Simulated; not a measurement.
Results of a calculation; reference values are marked as such.
Q: The mean radii <r> (bohr) of the occupied orbitals of an atom or ion are listed with their occupations. Level of theory: scalar-relativistic Kohn-Sham, LDA (Slater exchange, Perdew-Wang correlation), spin-polarised, spherical densities, point nucleus (a radial shooting solver on a logarithmic mesh with Libxc functionals).

| orbital | occ. | <r> |
|---|---|---|
| 1s up | 1 | 0.01504 |
| 1s down | 1 | 0.01504 |
| 2s up | 1 | 0.06325 |
| 2s down | 1 | 0.06325 |
| 2p up | 3 | 0.05801 |
| 2p down | 3 | 0.05801 |
| 3s up | 1 | 0.1632 |
| 3s down | 1 | 0.1632 |
| 3p up | 3 | 0.1660 |
| 3p down | 3 | 0.1660 |
| 3d up | 5 | 0.1506 |
| 3d down | 5 | 0.1506 |
| 4s up | 1 | 0.3568 |
| 4s down | 1 | 0.3568 |
| 4p up | 3 | 0.3819 |
| 4p down | 3 | 0.3819 |
| 4d up | 5 | 0.3990 |
| 4d down | 5 | 0.3990 |
| 4f up | 7 | 0.4072 |
| 4f down | 7 | 0.4071 |
| 5s up | 1 | 0.7679 |
| 5s down | 1 | 0.7678 |
| 5p up | 3 | 0.8703 |
| 5p down | 3 | 0.8697 |
| 5d up | 5 | 1.075 |
| 5d down | 5 | 1.071 |
| 6s up | 1 | 1.805 |
| 6s down | 1 | 1.799 |
| 6p up | 3 | 2.236 |
| 6p down | 1 | 2.248 |

Name the element and its charge. Open shells, if any, are filled with parallel spins first.

A: Z = 86, radon, charge +2: Rn2+ in [Hg] 6p4. The 1s radius gives Z: for a bare nucleus <r> = (2 gamma + 1)/(2Z) with gamma = sqrt(1 - (Z/c)^2), 0.01487 bohr for Z = 86, and screening makes it slightly larger (0.01504 here). The occupations add up to 84, and the charge is Z minus that.

The run behind this took 0.47 s (wall time) on one thread (processor not recorded).
